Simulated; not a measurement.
The numbers below are computed, except where a source is named.
Species: B2+. Configuration: [He] 2s1 (the NIST ground configuration). Code: a radial shooting solver on a logarithmic mesh with Libxc functionals. Model: non-relativistic Kohn-Sham, exchange-only PBE, spin-polarised, spherical densities, point nucleus; open shells are filled with parallel spins first.

X-ray form factor f0, the Fourier transform of the density (f0(0) = 3):

| sin(theta)/lambda (1/angstrom) | f0 (electrons) |
|---|---|
| 0.05 | 2.939 |
| 0.1 | 2.774 |
| 0.15 | 2.550 |
| 0.2 | 2.316 |
| 0.25 | 2.106 |
| 0.3 | 1.934 |
| 0.4 | 1.695 |
| 0.5 | 1.536 |
| 0.6 | 1.402 |
| 0.8 | 1.138 |
| 1 | 0.890 |
| 1.25 | 0.637 |
| 1.5 | 0.452 |
| 2 | 0.232 |

The calculation behind this needed 0.1 s of wall time on one thread (processor not recorded).
